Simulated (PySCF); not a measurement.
Estimate the missing entries of this data sheet.

Species: Sn(SH)Me3, C3H10SSn.
SMILES: `[CH3][Sn]([CH3])([CH3])[SH]`

```json
{"property": "rotational constants A, B, C", "level": "PBE0-D3(BJ)/def2-SVP", "value": "2.389, 1.613, 1.607 GHz"}
{"property": "dipole moment", "level": "B3LYP/def2-SVPD", "value": "2.50 D"}
{"property": "HOMO energy", "level": "B3LYP/def2-SVPD", "value": "?"}
{"property": "LUMO energy", "level": "B3LYP/def2-SVPD", "value": "-0.46 eV"}
{"property": "lowest singlet excitation", "level": "TDDFT B3LYP/def2-SVPD", "value": "5.25 eV (236 nm, f = 0.068)"}
{"property": "lowest triplet excitation (Tamm–Dancoff)", "level": "TDA B3LYP/def2-SVPD", "value": "4.85 eV"}
{"property": "static isotropic polarisability", "level": "B3LYP/def2-SVPD", "value": "103.6 au"}
{"property": "vertical ionisation energy", "level": "ΔSCF B3LYP/def2-SVPD", "value": "8.75 eV"}
{"property": "13C chemical shifts (computed TMS as zero) by class", "level": "GIAO PBE0/pcSseg-1 (def2-TZVP on Sn)", "value": "?"}
{"property": "1H chemical shifts (computed TMS as zero) by class", "level": "GIAO PBE0/pcSseg-1 (def2-TZVP on Sn)", "value": "0.28 (9 H), -0.46 (1 H) ppm"}
{"property": "isotropic shieldings of nuclei other than C and H, by class", "level": "GIAO PBE0/pcSseg-1 (def2-TZVP on Sn)", "value": "?"}
```

Electronic properties: PySCF, gas phase, density fitting. Isolated species at its PBE0-D3(BJ)/def2-SVP geometry, gas phase. Atoms past krypton carry effective core potentials; spin–orbit coupling is left out. Atoms bound to Sn lack the heavy atom's spin–orbit term in their shielding, so their NMR values are less reliable. NMR classes are plain means over equivalent atoms (diastereotopic ones count apart unless rotation or inversion swaps them), as if these changed places fast; in this geometry the members of some classes differ.

(1) The 13C chemical shifts (computed TMS as zero) by class?

(2) The HOMO energy?

(3) What are the isotropic shieldings of nuclei other than C and H, by class?

Results:

(1) -2.1 (3 C) ppm.

(2) -6.61 eV.

(3) 760 (1 S) ppm.

With B = h/(8π²I), that is 505.379 GHz u Å² over I, the principal moments of inertia are 211.5, 313.3 and 314.4 u Å² (most abundant isotopes); the inertial defect Ic − Ia − Ib is -210.4 u Å² (zero for a rigid planar frame, negative otherwise). The vertical singlet–triplet gap S1 − T1 is 0.40 eV (TDDFT singlet less Tamm–Dancoff triplet; S1: HOMO→LUMO, weight 0.87; T1: HOMO→LUMO, weight 0.74). The rotational constants are those of a nearly prolate symmetric top. The 10 singlets span 5.25 to 7.21 eV, and their oscillator strengths add up to 0.37. The principal polarisabilities are 99.8, 101.6 and 109.5 au; their mean is the isotropic value. The dipole equals about 8.3 × 10⁻³⁰ C·m (1 D = 3.33564 × 10⁻³⁰ C·m).

For the NMR shielding job (PBE0/pcSseg-1 (def2-TZVP on Sn)), on an Intel Xeon at 2.50 GHz with one thread, no GPU, shared host with 64 logical CPUs at a one-minute load of 63, this took 88 s wall, 78 s CPU (with the writing of density and orbital grids) and 1.0 GiB of memory at its peak.
